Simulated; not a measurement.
C2HBCl, SMILES `C#C[B-]Cl` (singlet; the order of the spin states depends on the level) (charge -1, multiplicity 1). This singlet lies 0.06 eV below the relaxed triplet at the level B3LYP/aug-cc-pVTZ // B3LYP-D3(BJ)/def2-TZVPD; other levels give the other order.

Cartesian coordinates (Å):
SMILES: Cl[B-]C#C
```xyz
5

C     -1.3050    -0.0851     0.1127
C     -0.0851    -0.1679     0.1378
B      1.4090    -0.4221     0.2946
Cl     2.3448     0.8117    -0.7547
H     -2.3636    -0.1366     0.1926
```
Charge -1, spin multiplicity 1.

Frozen-core energies in aug-cc-pVDZ from the program at a geometry from B3LYP-D3(BJ)/def2-TZVPD; the HF reference has <S^2> = 0.00 (restricted, and unstable towards unrestricted orbitals) and the T1 diagnostic is 0.016.

```
level  energy (Ha)
-----  -----------
HF      -560.43525
MP2     -560.92607
CCSD    -560.95614
```

Estimate the energies of CCSD(T), CCSDT and CCSDT(Q), and give each level's difference from CCSDT(Q).


| level | energy (Ha) | difference from CCSDT(Q) (mHa) |
|---|---|---|
| MP2 | -560.92607 | 57.94 |
| CCSD | -560.95614 | 27.87 |
| CCSD(T) | -560.98068 | 3.33 |
| CCSDT | -560.98167 | 2.35 |
| CCSDT(Q) | -560.98401 | 0.00 |
